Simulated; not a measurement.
A set of 12 reactions (redistribution), with CCSD(T)/CBS values in kJ/mol:

```tsv
reaction	ΔE
`[OH][SnH]([Cl])[Cl]` + `CCO[SiH](C)F` → `[CH3][Sn]([OH])([Cl])[Cl]` + `CO[SiH](C)F`	-40.2
`CN[SiH](O)O` + `C[SiH2]BCl` → `C[SiH2][SiH](O)O` + `CNBCl`	-75.9
`CCB1CC1` + `BC(=C)Cl` → `ClB1CC1` + `BC(=C)CC`	-106.6
`O[SiH2]BO[SiH3]` + `C=C[SiH3]` → `BO[SiH3]` + `C=C[SiH2][SiH2]O`	-24.0
`C[O][GeH]([F])[Cl]` + `C[O][Ta](=[O])([F])[F]` → `C[O][GeH]([Cl])[O]C` + `[O]=[Ta]([F])([F])[F]`	9.0
`BN=CO` + `[SiH3][SiH2][GeH3]` → `B[SiH2][GeH3]` + `O/C=N/[SiH3]`	79.2
`C#[C][Zr]([OH])([OH])[Cl]` + `CC1CB1F` → `C#[C][Zr]([OH])([F])[Cl]` + `CC1CB1O`	-43.6
`C[S][Hf]([OH])([F])[Cl]` + `[Cl][In]([Cl])[Br]` → `[OH][Hf]([F])([Cl])[Br]` + `C[S][In]([Cl])[Cl]`	-42.2
`F[SiH2]O[SiH3]` + `C=C[SiH](N)Cl` → `N[SiH]([SiH3])Cl` + `C=CO[SiH2]F`	186.7
`C=N[SiH2]N[SiH3]` + `[CH3][AlH][CH2]F` → `F[CH2][AlH][SiH3]` + `C=N[SiH2]NC`	131.4
`B[SiH2]CS[SiH3]` + `C=N[SiH2]Cl` → `B[SiH2][SiH2]Cl` + `C=NCS[SiH3]`	90.2
`C=[CH][AlH][OH]` + `N[SiH2]S` → `C=[CH][AlH2]` + `N[SiH](O)S`	31.2
```

Gas-phase electronic energies from the program, PBE0-D4/def2-TZVP geometries. CCSD(T)/CBS adds triple-zeta CCSD(T) − MP2 to the extrapolated MP2 energy (def2 sets, frozen cores). Functionals use def2-TZVPP. B3LYP here is the variant with VWN-RPA as its local correlation; programs differ in this. Elements past krypton have def2 core potentials. For Br, Ge, Hf, In, Sn, Ta, Zr outer-core shells are correlated without core-valence functions, which leaves a few kJ/mol of doubt a bond. Scalar relativity is left out up to krypton. Each species was taken in one conformer, which may not be the lowest. Close contacts that the SMILES don't draw, and that count in the energies: Cl···B 2.28 Å in `B[SiH2][SiH2]Cl`.

Problem. Give the mean, mean absolute and largest difference (level minus CCSD(T)/CBS, kJ/mol) for: PBE-D4, r2SCAN-D4, PBE0-D4, B3LYP-D4, ωB97M-V, B2PLYP, r2SCAN, PBE0, HF/def2-TZVPP, CCSD/def2-TZVPP, CCSD(T)/def2-TZVPP, HF/def2-QZVPP, MP2/def2-QZVPP, CCSD/CBS(def2). (Estimate.)

Solution. The calculation gave: 
| level | mean | mean absolute | largest |
| --- | --- | --- | --- |
| PBE-D4 | -7.8 | 13.6 | -40.7 |
| r2SCAN-D4 | -2.6 | 5.7 | -17.2 |
| PBE0-D4 | -5.4 | 9.5 | -27.2 |
| B3LYP-D4 | -0.9 | 4.1 | -12.9 |
| ωB97M-V | -0.1 | 2.8 | 5.7 |
| B2PLYP | 0.4 | 2.5 | -5.6 |
| r2SCAN | -2.5 | 5.6 | -17.5 |
| PBE0 | -5.0 | 9.5 | -28.3 |
| HF/def2-TZVPP | 6.2 | 10.4 | 49.4 |
| CCSD/def2-TZVPP | 0.4 | 2.0 | 5.6 |
| CCSD(T)/def2-TZVPP | -0.9 | 1.7 | -3.8 |
| HF/def2-QZVPP | 6.7 | 11.0 | 51.4 |
| MP2/def2-QZVPP | 1.1 | 3.9 | 12.6 |
| CCSD/CBS(def2) | 1.3 | 1.8 | 9.1 |

The largest T1 diagnostic in the set is 0.020, for `[O]=[Ta]([F])([F])[F]` (customary mark 0.02).

CCSD(T)/CBS is a level of theory with its own doubt, and the functionals carry their triple-zeta basis error, so these figures describe this set and don't rank the functionals.

Wall times of runs on species here (4 to 15 atoms): PBE-D4/def2-TZVPP single point (48 runs), 0.95 to 11 s each on 2 to 4 threads, plus one NVIDIA H100 GPU for 4 of the runs; B3LYP-D4/def2-TZVPP single point (48 runs), 1.2 to 23 s each on 2 to 4 threads, plus one NVIDIA H100 GPU for 4 of the runs; CCSD(T)/def2-QZVPP single point, 8.5 s on one NVIDIA H100 GPU, with 2 threads; wB97M-V/def2-TZVPP single point (48 runs), 2.2 to 50 s each on 2 to 4 threads, plus one NVIDIA H100 GPU for 4 of the runs; PBE0-D4/def2-TZVP relaxation (47 runs), 9 to 99 s each on 2 to 4 threads, plus one NVIDIA H100 GPU for 5 of the runs; PBE0-D4/def2-TZVP vibrational analysis (34 runs), 25 s to 6.6 min each on 2 to 4 threads. They ran on various AMD EPYC, Arm Neoverse and Intel Xeon processors (where recorded). Some hosts and some GPUs were shared, and the program was a development build.
